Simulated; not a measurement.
`[CH3][Al]([CH3])[OH]` → `CC[O][AlH2]`  (isomerisation)

Calculated with an electronic-structure code (gas phase, PBE0-D4/def2-TZVP geometries, no zero-point term in ΔE). CCSD(T)/CBS adds triple-zeta CCSD(T) − MP2 to the extrapolated MP2 energy (def2 sets, frozen cores). DFT in def2-TZVPP. B3LYP here is the variant with VWN-RPA as its local correlation; programs differ in this. HSE06 is defined as in plane-wave codes. Each species was taken in one conformer, which may not be the lowest.

`[CH3][Al]([CH3])[OH]`:

Cartesian coordinates in Å:
```
C 0.922 1.595 0.183
Al 0.125 -0.086 -0.388
C -1.087 -1.151 0.713
O 0.561 -0.623 -1.946
H 1.419 1.494 1.153
H 0.158 2.370 0.306
H 1.656 1.962 -0.538
H -0.526 -1.887 1.300
H -1.816 -1.710 0.119
H -1.639 -0.533 1.427
H 0.226 -1.431 -2.330
```

`CC[O][AlH2]`:

```xyz
11

C     0.095    1.555   -0.491
C     0.096    0.073   -0.790
O     0.583   -0.659    0.303
Al   -0.102   -1.798    1.342
H     1.099    1.890   -0.221
H    -0.238    2.123   -1.364
H    -0.576    1.783    0.341
H     0.740   -0.128   -1.655
H    -0.918   -0.253   -1.063
H    -1.615   -2.217    1.122
H     0.837   -2.369    2.474
```

```json
{"level": "LDA (SPW92)", "ΔE (kJ/mol)": "131.2", "difference from CCSD(T)/CBS": "-7.8"}
{"level": "PBE-D4", "ΔE (kJ/mol)": "136.4", "difference from CCSD(T)/CBS": "-2.6"}
{"level": "revPBE-D4", "ΔE (kJ/mol)": "130.4", "difference from CCSD(T)/CBS": "-8.6"}
{"level": "BLYP-D4", "ΔE (kJ/mol)": "129.0", "difference from CCSD(T)/CBS": "-10.0"}
{"level": "r2SCAN-D4", "ΔE (kJ/mol)": "141.3", "difference from CCSD(T)/CBS": "2.3"}
{"level": "B97M-V", "ΔE (kJ/mol)": "119.6", "difference from CCSD(T)/CBS": "-19.4"}
{"level": "PBE0-D4", "ΔE (kJ/mol)": "135.8", "difference from CCSD(T)/CBS": "-3.2"}
{"level": "B3LYP-D4", "ΔE (kJ/mol)": "129.9", "difference from CCSD(T)/CBS": "-9.1"}
{"level": "r2SCANh-D4", "ΔE (kJ/mol)": "140.9", "difference from CCSD(T)/CBS": "1.9"}
{"level": "r2SCAN0-D4", "ΔE (kJ/mol)": "139.9", "difference from CCSD(T)/CBS": "0.9"}
{"level": "HSE06-D4", "ΔE (kJ/mol)": "136.1", "difference from CCSD(T)/CBS": "-2.9"}
{"level": "BHLYP-D4", "ΔE (kJ/mol)": "126.5", "difference from CCSD(T)/CBS": "-12.5"}
{"level": "CAM-B3LYP-D4", "ΔE (kJ/mol)": "127.1", "difference from CCSD(T)/CBS": "-11.9"}
{"level": "ωB97M-V", "ΔE (kJ/mol)": "137.0", "difference from CCSD(T)/CBS": "-2.0"}
{"level": "B2PLYP", "ΔE (kJ/mol)": "134.3", "difference from CCSD(T)/CBS": "-4.7"}
{"level": "PBE-QIDH", "ΔE (kJ/mol)": "137.3", "difference from CCSD(T)/CBS": "-1.7"}
{"level": "revPBE", "ΔE (kJ/mol)": "138.5", "difference from CCSD(T)/CBS": "-0.5"}
{"level": "BLYP", "ΔE (kJ/mol)": "131.9", "difference from CCSD(T)/CBS": "-7.1"}
{"level": "PBE0", "ΔE (kJ/mol)": "136.4", "difference from CCSD(T)/CBS": "-2.6"}
{"level": "B3LYP", "ΔE (kJ/mol)": "131.4", "difference from CCSD(T)/CBS": "-7.6"}
{"level": "r2SCAN0", "ΔE (kJ/mol)": "140.1", "difference from CCSD(T)/CBS": "1.1"}
{"level": "HSE06", "ΔE (kJ/mol)": "136.6", "difference from CCSD(T)/CBS": "-2.4"}
{"level": "BHLYP", "ΔE (kJ/mol)": "126.5", "difference from CCSD(T)/CBS": "-12.5"}
{"level": "CAM-B3LYP", "ΔE (kJ/mol)": "127.6", "difference from CCSD(T)/CBS": "-11.4"}
{"level": "LC-ωPBE", "ΔE (kJ/mol)": "136.6", "difference from CCSD(T)/CBS": "-2.4"}
{"level": "RPA@PBE/def2-TZVPP", "ΔE (kJ/mol)": "119.7", "difference from CCSD(T)/CBS": "-19.3"}
{"level": "HF/def2-SVP", "ΔE (kJ/mol)": "93.3", "difference from CCSD(T)/CBS": "-45.7"}
{"level": "MP2/def2-SVP", "ΔE (kJ/mol)": "112.1", "difference from CCSD(T)/CBS": "-26.9"}
{"level": "CCSD/def2-SVP", "ΔE (kJ/mol)": "101.5", "difference from CCSD(T)/CBS": "-37.5"}
{"level": "CCSD(T)/def2-SVP", "ΔE (kJ/mol)": "100.7", "difference from CCSD(T)/CBS": "-38.3"}
{"level": "HF/def2-TZVPP", "ΔE (kJ/mol)": "110.0", "difference from CCSD(T)/CBS": "-29.0"}
{"level": "MP2/def2-TZVPP", "ΔE (kJ/mol)": "142.6", "difference from CCSD(T)/CBS": "3.6"}
{"level": "SCS-MP2/def2-TZVPP", "ΔE (kJ/mol)": "130.5", "difference from CCSD(T)/CBS": "-8.5"}
{"level": "CCSD/def2-TZVPP", "ΔE (kJ/mol)": "131.6", "difference from CCSD(T)/CBS": "-7.4"}
{"level": "CCSD(T)/def2-TZVPP", "ΔE (kJ/mol)": "133.6", "difference from CCSD(T)/CBS": "-5.4"}
{"level": "HF/def2-QZVPP", "ΔE (kJ/mol)": "109.8", "difference from CCSD(T)/CBS": "-29.2"}
{"level": "MP2/def2-QZVPP", "ΔE (kJ/mol)": "145.7", "difference from CCSD(T)/CBS": "6.7"}
{"level": "SCS-MP2/def2-QZVPP", "ΔE (kJ/mol)": "134.0", "difference from CCSD(T)/CBS": "-5.0"}
{"level": "MP2/CBS(def2)", "ΔE (kJ/mol)": "148.0", "difference from CCSD(T)/CBS": "9.0"}
{"level": "CCSD/CBS(def2)", "ΔE (kJ/mol)": "137.0", "difference from CCSD(T)/CBS": "-2.0"}
{"level": "CCSD(T)/CBS", "ΔE (kJ/mol)": "139.0", "difference from CCSD(T)/CBS": "0"}
```

Question: What do rigid-rotor, harmonic-oscillator terms from PBE0-D4/def2-TZVP frequencies (298.15 K, 1 bar) make of the CCSD(T)/CBS value? (An estimate is asked.)

Answer: Computed: ΔZPE = -2.0 kJ/mol, ΔH = +133.7 kJ/mol, ΔS = -36 J/(mol·K), ΔG = +144.4 kJ/mol. Modes under 50 cm⁻¹ make the entropy rough.

Largest T1 diagnostic among the species: 0.012.

From BLYP to BHLYP (50 % exact exchange), in def2-TZVPP and without D4, ΔE moves by −5.4 kJ/mol. Leaving LDA and LC-ωPBE aside and taking each functional with its dispersion term where it has one, the values spread over 21.7 kJ/mol, from B97M-V to r2SCAN-D4. LDA lies −6.1 kJ/mol from PBE without D4. In def2-TZVPP, CCSD(T) changes the Hartree–Fock value by +23.6 kJ/mol (the triples alone add +2.0 kJ/mol) and MP2 changes it by +32.7 kJ/mol.

CCSD(T)/CBS has its own doubt, a few kJ/mol and more with outer-core shells, so smaller differences from it don't rank the levels.

Wall times of runs on species here (11 atoms): revPBE-D4/def2-TZVPP single point (2 runs), 2.9 to 4.5 s each; PBE0-D4/def2-TZVPP single point (2 runs), 3.9 to 6.5 s each; CAM-B3LYP-D4/def2-TZVPP single point (2 runs), 6.5 to 7.5 s each; r2SCAN-D4/def2-TZVPP single point (2 runs), 7.5 to 11 s each; MP2/def2-QZVPP single point (2 runs), 35 to 44 s each; PBE0-D4/def2-TZVP vibrational analysis (2 runs), 3.3 to 4.7 min each. They ran on 2 threads (processor not recorded). The program was a development build.
